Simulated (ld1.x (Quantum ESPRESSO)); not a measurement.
Scattering properties, PAW potential for tin (Sn)

ld1.x (Quantum ESPRESSO) 7.5 input, shortened:

```
&input
   title='Sn', zed=50., rel=1, dft='BLYP', iswitch=3,
   config='[Kr] 4d10 5s2 5p2'
 /
 &inputp
   pseudotype=3, lpaw=.true., tm=.true., lloc=-2, rcloc=1.20,
   nlcc=.true., new_core_ps=.true., rcore=0.70,
   which_augfun='BESSEL', rmatch_augfun=0.75
 /
6
4S  1  0   2.00   0.00  1.20  1.40  0.0
5S  2  0   2.00   0.00  1.20  1.40  0.0
4P  2  1   6.00   0.00  1.45  1.55  0.0
5P  3  1   2.00   0.00  1.45  1.55  0.0
4D  3  2  10.00   0.00  0.90  1.15  0.0
4D  3  2   0.00   0.05  0.90  1.15  0.0
 &test
   configts(1)='4s2 4p6 4d10 5s2 5p2'
 /
```

The phase is arctan(r·u′/u) with u = r·R(r), unwrapped; energies in Ry, scanned from -12 to 5 Ry. A pole is an energy at which the radial function vanishes at the test radius. The pseudo phase is shifted by a multiple of π to meet the all-electron one at the reference energy, and phase errors are pseudo minus all-electron; the curves can meet again beyond the range given. Levels narrower than the energy grid can be missing from the lists of poles.

```tsv
channel	radius (bohr)	reference energy (Ry)	poles, all-electron	poles, pseudo	unbroken range about the reference energy with phases within 0.05 rad	phase error 1 Ry above the reference energy (rad)
s	1.70	-0.77	-9.61	-9.61	the whole range	-0.002
p	1.70	-0.26	-6.18	-6.18	below 1.8	-0.004
d	1.70	-1.88	-0.87	-0.87	the whole range	+0.000
```

Phases in the d channel:

| E (Ry) | all-electron | pseudo |
| --- | --- | --- |
| -12.00 | 1.393 | 1.393 |
| -11.76 | 1.391 | 1.391 |
| -11.52 | 1.389 | 1.389 |
| -11.28 | 1.387 | 1.387 |
| -11.04 | 1.385 | 1.385 |
| -10.80 | 1.383 | 1.383 |
| -10.56 | 1.380 | 1.380 |
| -10.32 | 1.377 | 1.377 |
| -10.08 | 1.375 | 1.375 |
| -9.84 | 1.372 | 1.372 |
| -9.60 | 1.369 | 1.369 |
| -9.36 | 1.366 | 1.366 |
| -9.12 | 1.362 | 1.362 |
| -8.88 | 1.359 | 1.359 |
| -8.64 | 1.355 | 1.355 |
| -8.40 | 1.351 | 1.351 |
| -8.16 | 1.347 | 1.347 |
| -7.92 | 1.343 | 1.343 |
| -7.68 | 1.338 | 1.338 |
| -7.44 | 1.333 | 1.333 |
| -7.20 | 1.328 | 1.328 |
| -6.96 | 1.322 | 1.322 |
| -6.72 | 1.315 | 1.315 |
| -6.48 | 1.309 | 1.309 |
| -6.24 | 1.301 | 1.301 |
| -6.00 | 1.293 | 1.293 |
| -5.76 | 1.283 | 1.283 |
| -5.52 | 1.273 | 1.273 |
| -5.28 | 1.261 | 1.261 |
| -5.04 | 1.247 | 1.247 |
| -4.80 | 1.231 | 1.231 |
| -4.56 | 1.212 | 1.212 |
| -4.32 | 1.189 | 1.189 |
| -4.08 | 1.161 | 1.161 |
| -3.84 | 1.125 | 1.125 |
| -3.60 | 1.077 | 1.077 |
| -3.36 | 1.009 | 1.009 |
| -3.12 | 0.908 | 0.908 |
| -2.88 | 0.742 | 0.742 |
| -2.64 | 0.443 | 0.443 |
| -2.40 | -0.083 | -0.083 |
| -2.16 | -0.685 | -0.685 |
| -1.92 | -1.076 | -1.075 |
| -1.68 | -1.289 | -1.289 |
| -1.44 | -1.414 | -1.414 |
| -1.20 | -1.496 | -1.496 |
| -0.96 | -1.554 | -1.554 |
| -0.72 | -1.597 | -1.597 |
| -0.48 | -1.632 | -1.632 |
| -0.24 | -1.661 | -1.661 |
| 0.00 | -1.687 | -1.687 |
| 0.24 | -1.709 | -1.709 |
| 0.48 | -1.730 | -1.730 |
| 0.72 | -1.750 | -1.750 |
| 0.96 | -1.768 | -1.769 |
| 1.20 | -1.787 | -1.787 |
| 1.44 | -1.806 | -1.806 |
| 1.68 | -1.826 | -1.826 |
| 1.92 | -1.846 | -1.846 |
| 2.16 | -1.868 | -1.868 |
| 2.40 | -1.891 | -1.891 |
| 2.64 | -1.916 | -1.916 |
| 2.88 | -1.944 | -1.944 |
| 3.12 | -1.975 | -1.976 |
| 3.36 | -2.011 | -2.011 |
| 3.60 | -2.052 | -2.053 |
| 3.84 | -2.100 | -2.101 |
| 4.08 | -2.157 | -2.158 |
| 4.32 | -2.226 | -2.227 |
| 4.56 | -2.310 | -2.312 |
| 4.80 | -2.415 | -2.417 |

Timing: the calculation behind this took 3.2 s of wall time on one thread (processor not recorded).
